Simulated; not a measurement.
Successive ionisation energies (eV) of one element, from differences of total energies of ions in their ground configurations, starting at charge 44: 2331.8, 2397.3, 2480.0, 2547.8, 2615.9, 2684.3, 2752.9, 3113.9, 3181.2, 3247.5, 3333.6, 3402.2, 3469.8, 3845.8, 3923.6, 6426.8, 6584.0, 6742.1, 6901.0, 7060.3, 7265.9, 7431.3. All-electron calculation, scalar-relativistic Kohn-Sham, PBEsol, spin-polarised, spherical densities, finite nucleus; open shells are filled with parallel spins first (spin-orbit coupling, left out, can overturn this in heavy ions); Fermi nuclear charge, rms radius 5.6951 fm. Program: a radial shooting solver on a logarithmic mesh with Libxc functionals. Which element is it?

Answer. Francium (Z = 87). The first species listed is Fr44+ in [Kr] 4d7, the last Fr65+ in [Ar] 3d4.

Timing: 23 timed runs behind this needed 0.13 to 0.2 s of wall time each (median 0.18 s), on one thread (processor not recorded).
